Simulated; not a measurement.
## Two structures, one formula

The two ends of one reaction step of CH$_{5}$FOSSi, closed shell (PBE0-D4/def2-TZVP).

A:

```
10
angstrom
H -0.0080 1.5642 -1.8878
O -0.1165 0.0947 -1.2203
C 0.0014 0.0296 -0.0095
Si -0.1129 -1.6808 0.8679
S 0.2776 1.4079 1.0394
H 0.2901 2.3400 0.0577
F 0.0913 2.5011 -2.0258
H 0.0467 -1.4948 2.3299
H 0.9731 -2.5196 0.3106
H -1.4430 -2.2423 0.5380
```

B:

```xyz
10
angstrom
H -0.0470 1.0145 -1.5749
O -0.1240 0.0970 -1.2172
C 0.0168 0.0849 0.0873
Si -0.1158 -1.6623 0.8404
S 0.2861 1.4060 1.0285
H 0.2590 2.6024 -0.6164
F 0.1696 2.7176 -1.5700
H 0.0239 -1.5515 2.3072
H 0.9686 -2.4880 0.2538
H -1.4373 -2.2205 0.4614
```

Basis: def2-TZVPP; cores frozen in the correlated methods. B3LYP uses VWN-RPA correlation.

Which structure is lower at CCSD(T), and by how much? (An estimate is asked for; the value comes from the calculation.)

By the calculation: A, by 0.39 kcal/mol (electronic energy, against the other); a gap this small isn't resolved in one triple-zeta basis. By their contacts, A is a complex of CH₄OSSi ([O][C]([SiH3])[SH]) + HF and B is a complex of CH₄OSSi ([OH][C]([SiH3])[S]) + HF.

Do the other methods give the same order? (A judgement: the text doesn't fix the answer.)

The calculation gives: Not all: SPW92, PBE-D4, PBE0-D4, r2SCAN0-D4, wB97M-V, PBE-QIDH, MP2 give the other order.

| method | E(B) − E(A) (kcal/mol) |
| --- | --- |
| SPW92 | -3.23 |
| PBE-D4 | -0.01 |
| BLYP-D4 | 1.48 |
| r2SCAN-D4 | 0.07 |
| B97M-V | 0.99 |
| PBE0-D4 | -0.41 |
| B3LYP-D4 | 0.91 |
| r2SCAN0-D4 | -0.42 |
| BHLYP-D4 | 0.82 |
| CAM-B3LYP-D4 | 0.61 |
| wB97X-V | 0.96 |
| wB97M-V | -0.19 |
| B2PLYP | 0.61 |
| PBE-QIDH | -0.56 |
| RPA on PBE | 0.96 |
| HF | 3.05 |
| MP2 | -0.37 |
| CCSD | 1.00 |
| CCSD(T) | 0.39 |

No T1 diagnostic of these runs exceeds 0.017.

Labels in which every atom is bracketed show which atoms are joined, not bond orders.

For scale, one of the runs: CCSD(T)/def2-TZVPP, 247 basis functions, launched by `dft run in.yaml --threads 4 --pin off --events-out ev --progress --plain --max-ram 9574MiB`. Time: 3.3 min of wall clock on 4 CPU threads of an Intel Xeon; the host was shared. Peak host memory: 5 GiB.
